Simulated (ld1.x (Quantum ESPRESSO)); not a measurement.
## Pu: ultrasoft pseudisation with PBE, scalar-relativistic reference atom.

The input file (ld1.x (Quantum ESPRESSO) 7.5):

```
&input
   title='Pu', zed=94., rel=1, dft='PBE', iswitch=3,
   config='[Rn] 5f5.5 6d0.5 7s2 7p0',
   nld=4, rlderiv=2.60, eminld=-10.0, emaxld=5.0, deld=0.04
 /
 &inputp
   pseudotype=3, tm=.true., lloc=-1, rcloc=1.70,
   nlcc=.true.,
   file_pseudopw='Pu.UPF', file_wfcaegen='ae.wfc', file_wfcncgen='nc.wfc', file_beta='beta', file_chi='chi', file_wfcusgen='us.wfc'
 /
8
6S  1  0   2.00   0.00  1.80  2.20  0.0
7S  2  0   2.00   0.00  1.80  2.20  0.0
6P  2  1   6.00   0.00  2.30  2.40  0.0
7P  3  1   0.00   0.00  2.30  2.40  0.0
5D  3  2  10.00   0.00  1.10  1.35  0.0
6D  4  2   0.50   0.00  1.10  1.35  0.0
5F  4  3   5.50   0.00  1.35  1.50  0.0
5F  4  3   0.00   3.20  1.35  1.50  0.0
 &test
   configts(1)='5d10 5f5.5 6s2 6p6 6d0.5 7s2 7p0'
 /
```

Command:

```bash
ld1.x < Pu.in > Pu.out
```

The program printed (shortened: banner, matrices, multipoles, cross overlaps and the repeated all-electron block are left out):

```
Program LD1 v.7.5
     --------------------------- All-electron run ----------------------------

     Pu
     scalar relativistic calculation

     atomic number is 94.00
     dft =PBE   lsd =0 sic =0 latt =0  beta=0.20 tr2=1.0E-14
     Exchange-correlation= PBE
                           (   1   4   3   4   0   0   0)
     mesh =1293 r(mesh) = 100.15362 a.u. xmin = -7.00 dx = 0.01250
     1 Ry =  13.60569312 eV, c = 137.03599908

     n l     nl                  e(Ry)          e(Ha)          e(eV)
     1 0     1S 1( 2.00)     -8997.1452     -4498.5726   -122412.3965
     2 0     2S 1( 2.00)     -1696.1501      -848.0750    -23077.2975
     2 1     2P 1( 6.00)     -1396.9326      -698.4663    -19006.2356
     3 0     3S 1( 2.00)      -431.2490      -215.6245     -5867.4416
     3 1     3P 1( 6.00)      -348.6873      -174.3437     -4744.1330
     4 0     4S 1( 2.00)      -111.3065       -55.6532     -1514.4014
     4 1     4P 1( 6.00)       -84.3819       -42.1909     -1148.0740
     3 2     3D 1(10.00)      -279.7759      -139.8880     -3806.5453
     5 0     5S 1( 2.00)       -24.9554       -12.4777      -339.5356
     5 1     5P 1( 6.00)       -16.5477        -8.2739      -225.1433
     4 2     4D 1(10.00)       -58.2125       -29.1062      -792.0209
     6 0     6S 1( 2.00)        -3.7117        -1.8558       -50.5000
     5 2     5D 1(10.00)        -7.9399        -3.9699      -108.0277
     4 3     4F 1(14.00)       -30.7726       -15.3863      -418.6829
     6 1     6P 1( 6.00)        -1.7301        -0.8651       -23.5394
     5 3     5F 1( 5.50)        -0.2591        -0.1295        -3.5251
     6 2     6D 1( 0.50)        -0.1292        -0.0646        -1.7574
     7 0     7S 1( 2.00)        -0.3039        -0.1520        -4.1348
     7 1     7P 1( 0.00)        -0.0780        -0.0390        -1.0613

     final scf error:  4.3E-15 reached in  37 iterations

     Etot =  -59142.059810 Ry,  -29571.029905 Ha, -804668.716439 eV

     Ekin =   70328.713261 Ry,   35164.356631 Ha,  956870.890369 eV
     Encl = -150423.966252 Ry,  -75211.983126 Ha,-2046622.323170 eV
     Eh   =   21934.700562 Ry,   10967.350281 Ha,  298436.804592 eV
     Exc  =    -981.507382 Ry,    -490.753691 Ha,  -13354.088231 eV

     normalization and overlap integrals

     s(1S/1S) =  1.000000  <r> =   0.0132  <r2> =    0.0002  r(max) =   0.0078
     s(2S/2S) =  1.000000  <r> =   0.0554  <r2> =    0.0037  r(max) =   0.0465
     s(2P/2P) =  1.000000  <r> =   0.0520  <r2> =    0.0033  r(max) =   0.0400
     s(3S/3S) =  1.000000  <r> =   0.1431  <r2> =    0.0235  r(max) =   0.1329
     s(3P/3P) =  1.000000  <r> =   0.1479  <r2> =    0.0254  r(max) =   0.1362
     s(4S/4S) =  1.000000  <r> =   0.3091  <r2> =    0.1078  r(max) =   0.2957
     s(4P/4P) =  1.000000  <r> =   0.3340  <r2> =    0.1266  r(max) =   0.3148
     s(3D/3D) =  1.000000  <r> =   0.1347  <r2> =    0.0212  r(max) =   0.1115
     s(5S/5S) =  1.000000  <r> =   0.6389  <r2> =    0.4561  r(max) =   0.6106
     s(5P/5P) =  1.000000  <r> =   0.7207  <r2> =    0.5827  r(max) =   0.6748
     s(4D/4D) =  1.000000  <r> =   0.3462  <r2> =    0.1378  r(max) =   0.3188
     s(6S/6S) =  1.000000  <r> =   1.4099  <r2> =    2.2215  r(max) =   1.2927
     s(5D/5D) =  1.000000  <r> =   0.8423  <r2> =    0.8057  r(max) =   0.7647
     s(4F/4F) =  1.000000  <r> =   0.3404  <r2> =    0.1354  r(max) =   0.2744
     s(6P/6P) =  1.000000  <r> =   1.7617  <r2> =    3.5012  r(max) =   1.5593
     s(5F/5F) =  1.000000  <r> =   1.3845  <r2> =    2.4414  r(max) =   0.9819
     s(6D/6D) =  1.000000  <r> =   3.4304  <r2> =   14.4692  r(max) =   2.3850
     s(7S/7S) =  1.000000  <r> =   4.0283  <r2> =   18.4091  r(max) =   3.4271
     s(7P/7P) =  1.000000  <r> =   6.2209  <r2> =   44.6759  r(max) =   4.9864

     ------------------------ End of All-electron run ------------------------

     --------------------- Generating US pseudopotential ---------------------

      Generating local potential from pseudized AE potential:
      Matching radius rcloc =   1.7000

      Local pseudo, rcloc= 1.702 Estimated cut-off energy=     8.69 Ry

      Computing core charge for nlcc:

       r > 0.60 : true rho core
       r < 0.60 : rho core = a sin(br)/r    a=  73.25  b=   4.06

      Integrated core pseudo-charge :  17.88

      Wfc   6S  rcut= 1.789  Using Troullier-Martins method
      Wfc-us  6S rcutus= 2.185  Estimated cut-off energy=    11.59 Ry

      Wfc   7S  rcut= 1.789  Using Troullier-Martins method
      Wfc-us  7S rcutus= 2.185  Estimated cut-off energy=    23.00 Ry

      Wfc   6P  rcut= 2.297  Using Troullier-Martins method
      Wfc-us  6P rcutus= 2.415  Estimated cut-off energy=    14.36 Ry

      Wfc   7P  rcut= 2.297  Using Troullier-Martins method
      Wfc-us  7P rcutus= 2.415  Estimated cut-off energy=    24.64 Ry

      Wfc   5D  rcut= 1.113  Using Troullier-Martins method
      Wfc-us  5D rcutus= 1.359  Estimated cut-off energy=    66.90 Ry

      Wfc   6D  rcut= 1.113  Using Troullier-Martins method
      Wfc-us  6D rcutus= 1.359  Estimated cut-off energy=   116.76 Ry

      Wfc   5F  rcut= 1.359  Using Troullier-Martins method
      Wfc-us  5F rcutus= 1.502  Estimated cut-off energy=    69.65 Ry

      Wfc   5F  rcut= 1.359  Using Troullier-Martins method
      Wfc-us  5F rcutus= 1.502  Estimated cut-off energy=   108.67 Ry

     ------------------- End of pseudopotential generation -------------------

     Computing logarithmic derivative in   2.58694

       Warning: n=3, l=2 expected 0 nodes, found 1
       Setting wfc to zero for this iteration
       (This warning will only be printed once per wavefunction)

     Computing logarithmic derivative in   2.58694
     Computing the partial wave expansion
     R is outside the sphere for l=    0 j= 0.00
     R is outside the sphere for l=    0 j= 0.00
     R is outside the sphere for l=    1 j= 0.00
     R is outside the sphere for l=    1 j= 0.00
     R is outside the sphere for l=    2 j= 0.00
     R is outside the sphere for l=    2 j= 0.00
     R is outside the sphere for l=    3 j= 0.00
     R is outside the sphere for l=    3 j= 0.00

     ---------------------- Testing the pseudopotential ----------------------

     Pu
     scalar relativistic calculation

     atomic number is 94.00   valence charge is 26.00
     dft =PBE   lsd =0 sic =0 latt =0  beta=0.20 tr2=1.0E-14
     mesh =1293 r(mesh) = 100.15362 xmin = -7.00 dx = 0.01250

     n l     nl             e AE (Ry)        e PS (Ry)    De AE-PS (Ry)
     3 2     5D   1(10.00)       -7.93989       -8.03911        0.09922  !
     4 3     5F   1( 5.50)       -0.25909       -0.34319        0.08410  !
     1 0     6S   1( 2.00)       -3.71169       -3.79639        0.08470  !
     2 1     6P   1( 6.00)       -1.73011       -1.81244        0.08232  !
     4 2     6D   1( 0.50)       -0.12916       -0.10110       -0.02806  !
     2 0     7S   1( 2.00)       -0.30391       -0.28698       -0.01692  !
     3 1     7P   1( 0.00)       -0.07800       -0.08973        0.01173  !

     eps = 9.7E-15  iter = 29

     Etot =  -59142.059810 Ry,  -29571.029905 Ha, -804668.716439 eV
     Etotps =  -587.554566 Ry,    -293.777283 Ha,   -7994.087113 eV

     Ekin =     154.760743 Ry,      77.380372 Ha,    2105.627183 eV
     Encl =   -1066.216861 Ry,    -533.108430 Ha,  -14506.619410 eV
     Ehrt =     438.463921 Ry,     219.231960 Ha,    5965.605553 eV
     Ecxc =    -106.832577 Ry,     -53.416288 Ha,   -1453.531255 eV
     (Ecc =     -56.010446 Ry,     -28.005223 Ha,    -762.060942 eV)
     Epseu=      -7.729792 Ry,      -3.864896 Ha,    -105.169184 eV

     ---------------------- End of pseudopotential test ----------------------
```

An occupied level of the Bessel-basis test differs from the generator's by 1.01 Ry, so cutoffs and ghosts were not judged. Its overlap operator is not positive definite in a basis up to 400 Ry (lowest eigenvalue p -0.08), so the file is unfit for use: the generalised eigenproblem breaks down once the basis is large enough, and its test numbers describe a broken file. The potential misses its own reference levels by up to 1.3 eV, so it is not fit for use.

Generation and configuration tests took about 3.2 s on one core of a shared server CPU.
